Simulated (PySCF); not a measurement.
Screening by computed properties: pick the candidate that meets the target.

All species are isolated and taken at one optimised geometry, non-relativistic unless stated; the electronic structure was computed with PySCF and density fitting.

The conformers computed, where there is a choice (atom-mapped SMILES and torsion angles):
- `[O:1]=[C:2]([Cl:3])[c:4]1[s:5][cH:6][cH:7][c:8]1[Cl:9]`: O1–C2–C4–S5 180°
- `[CH3:1][C@@H:2]1[CH2:3][Si@H:4]1[C:5]([F:6])([F:7])[F:8]`: C3–Si4–C5–F6 31°

The conformers of `S=[PH]1CCOCC1`, `O=[PH]1CCSCC1` and `PP1CCPCC1` aren't listed.

(1) Wanted: HOMO–LUMO gap below 8.7 eV (CAM-B3LYP/def2-SVPD) and lowest singlet excitation below 5 eV (TDDFT CAM-B3LYP/def2-SVPD), at GFN2-xTB geometries. Which candidate meets both?
A. `O=C(Cl)C1=C(Cl)C=CS1`
B. `O=[PH]1CCSCC1`
C. `C[C@H]1[Si@@H](C1)C(F)(F)F`
D. `PP1CCPCC1`
E. `S=[PH]1CCOCC1`

Results:

(1) A. Computed values:
```csv
species,HOMO–LUMO gap,lowest singlet excitation
O=C(Cl)C1=C(Cl)C=CS1,7.38 eV,4.51 eV
PP1CCPCC1,8.63 eV,5.68 eV
S=[PH]1CCOCC1,8.76 eV,5.81 eV
O=[PH]1CCSCC1,9.20 eV,5.56 eV
C[C@H]1[Si@@H](C1)C(F)(F)F,9.38 eV,6.25 eV
```

Timing: 5 timed runs behind this (TDDFT CAM-B3LYP/def2-SVPD; inputs of 11 to 18 atoms) took 32 s to 2 min of wall time each (median 1.7 min), on one thread of AMD EPYC 9R45 or Arm Neoverse V2 (where recorded). Some hosts were shared with other jobs.
